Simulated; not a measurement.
Consider the ligand exchange at a Zn–C bond: `[ZnH][C]1=C[SiH2]1` + CH₃SH → `C[S][ZnH]` + `C1=C[SiH2]1`.

Program: an electronic-structure code. Geometries: PBE0-D4/def2-TZVP. ΔE: electronic, gas phase. CCSD(T)/CBS adds triple-zeta CCSD(T) − MP2 to the extrapolated MP2 energy (def2 sets, frozen cores). This one scheme is used for every species. DFT in def2-TZVPP. B3LYP here is the variant with VWN-RPA as its local correlation; programs differ in this. Scalar relativity is left out up to krypton.

| level | ΔE (eV) |
| --- | --- |
| r2SCAN-D4 | -0.71 |
| B3LYP-D4 | -0.70 |
| PBE | -0.68 |
| r2SCAN | -0.72 |
| B3LYP | -0.71 |
| SCS-MP2/def2-TZVPP | -0.63 |
| CCSD(T)/def2-TZVPP | -0.63 |
| HF/CBS(def2) | -0.83 |

Question: What does CCSD(T)/CBS give? (An estimate is asked.)

Answer: the program gave: -0.71 eV. The listed levels differ from it by 0.00, 0.01, 0.03, -0.01, 0.00, 0.08, 0.08, -0.12 eV.

Largest T1 diagnostic among the species: 0.015.

From PBE to PBE0 (25 % exact exchange), in def2-TZVPP and without D4, ΔE moves by −0.03 eV. In def2-TZVPP, CCSD(T) changes the Hartree–Fock value by +0.19 eV (the triples alone add +0.03 eV) and MP2 changes it by +0.20 eV.

CCSD(T)/CBS has its own doubt, a few kJ/mol, so smaller differences from it don't rank the levels.

Wall times of runs on species here (6 to 8 atoms): PBE0-D4/def2-TZVPP single point (4 runs), 0.35 to 5.5 s each; PBE0-D4/def2-TZVP vibrational analysis (3 runs), 7.5 to 43 s each. They ran on 2 to 4 threads of various Arm Neoverse and Intel Xeon processors. The hosts were shared, and the program was a development build.
